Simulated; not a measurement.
Reaction (formal exchange of groups at a Ge–Si bond): `CB1O[SiH]1[GeH3]` + `[Cl][SnH3]` → `[Cl][SnH2][GeH3]` + `CB1O[SiH2]1`

Program: an electronic-structure code. Geometries: PBE0-D4/def2-TZVP. ΔE: electronic, gas phase. CCSD(T)/CBS is the MP2 limit (def2-TZVPP, def2-QZVPP) plus CCSD(T) − MP2 in def2-TZVPP, frozen cores. DFT in def2-TZVPP. B3LYP here is the variant with VWN-RPA as its local correlation; programs differ in this. Elements past krypton have def2 core potentials. For Ge, Sn outer-core shells are correlated without core-valence functions, which leaves a few kJ/mol of doubt a bond. Scalar relativity is left out up to krypton.

Q: Is it downhill or uphill in electronic energy at CCSD(T)/CBS, and by how much? (Estimate.)

A: Computed: Downhill: ΔE = -0.33 eV.

Q: What do these levels give: ωB97X-V, B3LYP, HF/def2-TZVPP, SCS-MP2/def2-TZVPP, CCSD/def2-TZVPP, HF/CBS(def2)? (An estimate is asked.)

A: Computed: ωB97X-V -0.28, B3LYP -0.32, HF/def2-TZVPP -0.34, SCS-MP2/def2-TZVPP -0.32, CCSD/def2-TZVPP -0.28, HF/CBS(def2) -0.36 eV.

Largest T1 diagnostic among the species: 0.015.

Wall times of runs on species here (5 to 12 atoms): PBE0-D4/def2-TZVPP single point (4 runs), 1.1 to 4 s each; PBE0-D4/def2-TZVP vibrational analysis (3 runs), 15 s to 1.7 min each. They ran on 2 to 4 threads of Arm Neoverse V1 or Arm Neoverse V2 (where recorded). Some hosts were shared, and the program was a development build.
